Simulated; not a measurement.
Problem. Coulomb parameter of the 5f shell of the uranium ion U+ in the model configuration [Rn] 5f4 7s1, as a second difference U = [E(n + 0.5) + E(n - 0.5) - 2 E(n)] / (0.5)^2 with all orbitals relaxed. "Bare": the charge of the atom changes with n. "Screened": the 7s shell takes up the change at fixed total charge, which measures U(5f,5f) + U(7s,7s) - 2 U(5f,7s). Method: scalar-relativistic Kohn-Sham, PBE, spin-unpolarised, spherical densities, finite nucleus; Fermi nuclear charge, rms radius 5.8571 fm; computed with a radial shooting solver on a logarithmic mesh with Libxc functionals. Estimate both.

Solution. U(bare) = 9.835 eV, U(screened by 7s) = 2.429 eV, against the Slater integral F0(5f,5f) = 15.907 eV with frozen orbitals.

Time and hardware: 5 timed runs behind this took 0.13 to 0.15 s of wall time each (median 0.14 s), on one thread (processor not recorded).
